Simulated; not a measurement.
Reactions of `CC(O)(F)C=O`.

Program: an electronic-structure code. Geometries: PBE0-D4/def2-TZVP. ΔE: electronic, gas phase. CCSD(T)/CBS is the MP2 limit (def2-TZVPP, def2-QZVPP) plus CCSD(T) − MP2 in def2-TZVPP, frozen cores. This one scheme is used for every species. DFT in def2-TZVPP. def2 core potentials past Kr. For Br, In outer-core shells are correlated without core-valence functions, which leaves a few kJ/mol of doubt a bond. Scalar relativity is left out up to krypton. One conformer a species, not always the lowest.

| reaction | r2SCAN-D4 (kcal/mol) |
| --- | --- |
| `CC(O)(F)C=O` + H–F → `CC(O)(F)F` + `C=O` | 1.7 |
| `CC(O)(F)C=O` + H₂ → `C=O` + `CC(O)F` | -2.9 |
| `CC(O)(F)C=O` + CH₃OH → `COC(C)(O)F` + `C=O` | 3.5 |
| `CC(O)(F)C=O` + `O[SiH2][SiH3]` → `CO[SiH2][SiH3]` + `O=CC(O)F` | 19.6 |
| `CC(O)(F)C=O` + `[OH][In]([OH])[Br]` → `C[O][In]([OH])[Br]` + `O=CC(O)F` | 21.7 |
| `CC(O)(F)C=O` + `CCN` → `NCCC=O` + `CC(O)F` | 2.5 |

(1) Give the CCSD(T)/CBS values in the same order. (Estimate.)

Largest T1 diagnostic: 0.015, for `C=O`.

## Answers

(1) The program gave: 4.6, -5.1, 3.6, 19.6, 21.8, 1.6 kcal/mol.

Wall times of runs on species here: PBE0-D4/def2-TZVP vibrational analysis (11 runs), 0.15 s to 3.9 min each. They ran on 2 to 4 threads of various AMD EPYC, Arm Neoverse and Intel Xeon processors (where recorded). Some shared hosts; development build.
